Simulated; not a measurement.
Question: Name a neutral molecule of C, Si and H with LUMO energy (ωB97M-V/def2-TZVPP) between 1.90 and 2.20 eV and size of the dipole moment (B3LYP/def2-TZVPP) between 0.85 and 1.15 D (PBE0-D4/def2-TZVP geometry).

Answer: `C[SiH]1C[SiH2]C1` (1.90 eV, 1.10 D); `C=CCC[SiH3]` (2.02 eV, 0.97 D). Other molecules can fit too; these were computed, each in one conformer that needn't be the lowest.

B3LYP here is the variant with VWN-RPA as its local correlation; programs differ in this.

Wall-clock times of runs on species here: PBE0-D4/def2-TZVP relaxation (2 runs), 37 s each. They ran on 4 threads of AMD EPYC 7B13 or Arm Neoverse V2. Shared hosts; development build.
